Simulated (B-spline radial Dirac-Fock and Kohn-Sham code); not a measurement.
The computed values come from a B-spline atomic structure program: independent-particle photoionisation in a Dirac-Hartree-Slater potential with a Latter tail, all multipoles, thresholds from Dirac-Fock ΔSCF. Kinetic energies are from the vacuum level. Open shells are spread statistically over j, without multiplet splitting. Without correlation, outer binding energies are uncertain by a few eV, most for open f shells.

Q: A free atom or ion in its tabulated ground configuration is ionised with 2700 eV photons and gives these photoelectron lines. Identify it and assign the lines.

| kinetic energy (eV) | relative cross section |
| --- | --- |
| 756.7 | 13.0 |
| 947.7 | 13.5 |
| 1281.0 | 51.2 |
| 1582.0 | 69.7 |
| 1641.9 | 100.0 |
| 2040.0 | 73.1 |
| 2055.9 | 91.4 |
| 2158.6 | 4.6 |
| 2238.7 | 4.7 |
| 2323.4 | 14.2 |
| 2444.6 | 15.1 |
| 2457.6 | 21.2 |
| 2537.6 | 1.2 |
| 2567.0 | 1.1 |
| 2585.8 | 3.2 |
| 2587.4 | 3.5 |
| 2589.4 | 4.3 |

A: Cf⁷⁺, [Rn] 5f5. Binding energies are hν less the kinetic energy: 4s 1943.3 eV, 4p1/2 1752.3 eV, 4p3/2 1419.0 eV, 4d3/2 1118.0 eV, 4d5/2 1058.1 eV, 4f5/2 660.0 eV, 4f7/2 644.1 eV, 5s 541.4 eV, 5p1/2 461.3 eV, 5p3/2 376.6 eV, 5d3/2 255.4 eV, 5d5/2 242.4 eV, 6s 162.4 eV, 6p1/2 133.0 eV, 6p3/2 114.2 eV, 5f5/2 112.6 eV, 5f7/2 110.6 eV.

Q: A free atom or ion in its tabulated ground configuration is ionised with 1000 eV photons and gives these photoelectron lines. Identify it and assign the lines.

```csv
kinetic energy (eV),relative cross section
206.4,76.2
231.7,100.0
392.1,1.1
490.0,0.70
632.1,4.4
776.0,4.2
797.1,6.8
933.2,0.17
959.2,0.78
963.5,7.8
967.1,10.0
991.9,0.034
```

A: Sg, [Rn] 5f14 6d4 7s2. Binding energies are hν less the kinetic energy: 4f5/2 793.6 eV, 4f7/2 768.3 eV, 5s 607.9 eV, 5p1/2 510.0 eV, 5p3/2 367.9 eV, 5d3/2 224.0 eV, 5d5/2 202.9 eV, 6p1/2 66.79 eV, 6p3/2 40.82 eV, 5f5/2 36.54 eV, 5f7/2 32.93 eV, 7s 8.15 eV.

Q: A free atom or ion in its tabulated ground configuration is ionised with 2990 eV photons and gives these photoelectron lines. Identify it and assign the lines.

| kinetic energy (eV) | relative cross section |
| --- | --- |
| 1169.8 | 28.1 |
| 1354.2 | 38.9 |
| 1476.9 | 77.9 |
| 1793.0 | 71.0 |
| 1818.9 | 100.0 |
| 2546.3 | 7.7 |
| 2619.1 | 9.0 |
| 2646.6 | 17.4 |
| 2768.6 | 11.8 |
| 2773.6 | 16.5 |
| 2874.7 | 1.6 |
| 2899.5 | 1.7 |
| 2904.3 | 3.2 |

A: Sm⁵⁺, [Xe] 4f3. Binding energies are hν less the kinetic energy: 3s 1820.2 eV, 3p1/2 1635.8 eV, 3p3/2 1513.1 eV, 3d3/2 1197.0 eV, 3d5/2 1171.1 eV, 4s 443.7 eV, 4p1/2 370.9 eV, 4p3/2 343.4 eV, 4d3/2 221.4 eV, 4d5/2 216.4 eV, 5s 115.3 eV, 5p1/2 90.54 eV, 5p3/2 85.67 eV.

Q: A free atom or ion in its tabulated ground configuration is ionised with 1440 eV photons and gives these photoelectron lines. Identify it and assign the lines.

```csv
kinetic energy (eV),relative cross section
804.0,62.0
905.9,51.5
911.5,100.0
1310.5,9.4
1341.2,5.8
1341.9,11.3
```

A: Ti⁴⁺, [Ne] 3s2 3p6. Binding energies are hν less the kinetic energy: 2s 636.0 eV, 2p1/2 534.1 eV, 2p3/2 528.5 eV, 3s 129.5 eV, 3p1/2 98.78 eV, 3p3/2 98.05 eV.

Q: A free atom or ion in its tabulated ground configuration is ionised with 1470 eV photons and gives these photoelectron lines. Identify it and assign the lines.

```csv
kinetic energy (eV),relative cross section
1104.2,47.7
1168.2,51.8
1174.3,100.0
1282.7,29.4
1283.7,42.8
```

A: Se⁷⁺, [Ar] 3d9. Binding energies are hν less the kinetic energy: 3s 365.8 eV, 3p1/2 301.8 eV, 3p3/2 295.7 eV, 3d3/2 187.3 eV, 3d5/2 186.3 eV.

Run times: 4 of the runs behind this took 1.2 to 7.5 s of wall time each, on one thread of various Arm Neoverse and Intel Xeon processors. The hosts were shared with other jobs, which can slow a run.
